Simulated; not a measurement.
## Reading a saddle point

A first-order saddle point of C$_{2}$H$_{8}$AlN, closed shell, PBE0-D4/def2-TZVP, with one imaginary mode of 1487i cm⁻¹:

Al1  (-1.157, 0.192, 0.877)
N2  (0.539, -0.528, 0.268)
C3  (0.590, -1.261, -0.990)
C4  (-0.448, 1.878, 0.582)
H5  (0.450, 0.713, 0.041)
H6  (-2.410, -0.778, 0.868)
H7  (1.265, -0.831, 0.905)
H8  (-0.072, -0.770, -1.712)
H9  (1.597, -1.260, -1.417)
H10  (0.255, -2.296, -0.887)
H11  (-1.009, 2.756, 0.262)
H12  (0.402, 2.184, 1.202)
(Å)

Basis: def2-TZVPP and def2-QZVPP; cores frozen in the correlated methods. Extrapolation: Hartree–Fock as exp(−7.88 √X), correlation as X^−2.97.

Task: Which contacts change along the imaginary mode, and what lies on either side? (A judgement: the text doesn't fix the answer.)

Result: The calculation gives: The step is C₂H₈AlN ([CH3][NH][AlH][CH3]) → CH₃Al ([CH2][AlH]) + CH₅N ([CH3][NH2]) (still joined by a long Al–N bond), with the molecules in contact on both sides. Shortening one way: N2–H5; lengthening the same way: Al1–N2, C4–H5.
```
  pair  one side (Å)  saddle (Å)  other side (Å)
 N2–H5          3.92        1.27            1.02
Al1–N2          1.77        1.94            2.03
 C4–H5          1.09        1.57            2.85
```

Task: Which side is lower, and how far does the saddle lie above each? (Judge from chemistry; the value comes from the calculation.)

Result: By the calculation: The side with Al1–N2, C4–H5 short is lower by 51.56 kcal/mol; the saddle lies 71.18 kcal/mol above it and 19.63 kcal/mol above the other (CCSD(T) at an estimated basis limit (MP2 extrapolated from triple and quadruple zeta, plus CCSD(T) − MP2 in triple zeta); electronic energies).

The T1 diagnostic stays at or below 0.015. The restricted Hartree–Fock reference is unstable towards an unrestricted one at one or more of these structures.

Labels in which every atom is bracketed show which atoms are joined, not bond orders.

For scale, one of the runs: CCSD(T)/def2-TZVPP, 247 basis functions, launched by `dft run in.yaml --threads 4 --pin off --events-out ev --progress --plain --max-ram 9574MiB`. Hardware: 4 CPU threads of an Intel Xeon, shared host. Wall time 110 s; peak host memory 5 GiB.
